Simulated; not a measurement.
Reactions of CH3FZn (`F[CH2][ZnH]`).

Gas-phase electronic energies from the program, PBE0-D4/def2-TZVP geometries. CCSD(T)/CBS is the MP2 limit (def2-TZVPP, def2-QZVPP) plus CCSD(T) − MP2 in def2-TZVPP, frozen cores. This one scheme is used for every species. For Se outer-core shells are correlated without core-valence functions, which leaves a few kJ/mol of doubt a bond. Scalar relativity is left out up to krypton. Each species was taken in one conformer, which may not be the lowest.

(1) Order these by ΔE at CCSD(T)/CBS, lowest first. (Estimate.)
A. `F[CH2][ZnH]` + `OCCCCl` → `O[CH2][ZnH]` + `FCCCCl`
B. `F[CH2][ZnH]` + `CSC` → `CS[CH2][ZnH]` + `CF`
C. `F[CH2][ZnH]` + `C#CC[SiH3]` → `C#[C][ZnH]` + `FCC[SiH3]`
D. `F[CH2][ZnH]` + H₂ → `[CH3][ZnH]` + H–F
E. `F[CH2][ZnH]` + `NC1O[SiH2][Se]1` → `[NH2][Zn][CH2]F` + `C1O[SiH2][Se]1`

Largest T1 diagnostic: 0.016, for `C#[C][ZnH]`.

Results:

(1) D (-1.48 eV), C (-0.78 eV), E (-0.56 eV), B (-0.22 eV), A (+0.01 eV).

Wall-clock times of runs on species here: CCSD(T)/def2-TZVPP single point (10 runs), 0.1 s to 9.1 min each. They ran on 2 to 4 threads of various AMD EPYC and Arm Neoverse processors (where recorded). Some shared hosts; development build.
